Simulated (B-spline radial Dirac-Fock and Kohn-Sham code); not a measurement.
## K-line shifts caused by a second vacancy in U²⁺

System: the U²⁺ ion, configuration [Rn] 5f4.

The computed values come from a radial atomic solver: Dirac-Fock ΔSCF + Breit + QED. Each two-hole energy is an average over J within one jj subconfiguration, not an observable level; in light atoms, where LS coupling holds, the j-resolved values are not observed lines, and for a K spectator the Kα1 hypersatellite is nearly forbidden. Correlation and solid-state effects are left out.

Lines without a spectator: Kα2 (K-L2) 94643.8 eV, Kα1 (K-L3) 98425.7 eV, Kβ3 (K-M2) 110403.8 eV, Kβ1 (K-M3) 111282.8 eV. Shifts in eV with one spectator hole (a dash: not computed, or left out as unreliable):

```
spectator hole      Kα2      Kα1      Kβ3      Kβ1
        K (1s)  +1401.3  +1576.7  +1835.5  +1877.8
    L2 (2p1/2)   +197.9   +287.4        –   +495.5
    L3 (2p3/2)   +111.9   +137.0   +308.3        –
    M2 (3p1/2)        –    +49.5    +84.0   +100.8
    M3 (3p3/2)   +18.99        –    +58.5    +61.8
    M4 (3d3/2)    +5.46    +3.03        –        –
    M5 (3d5/2)    -0.95    +4.79        –        –
```
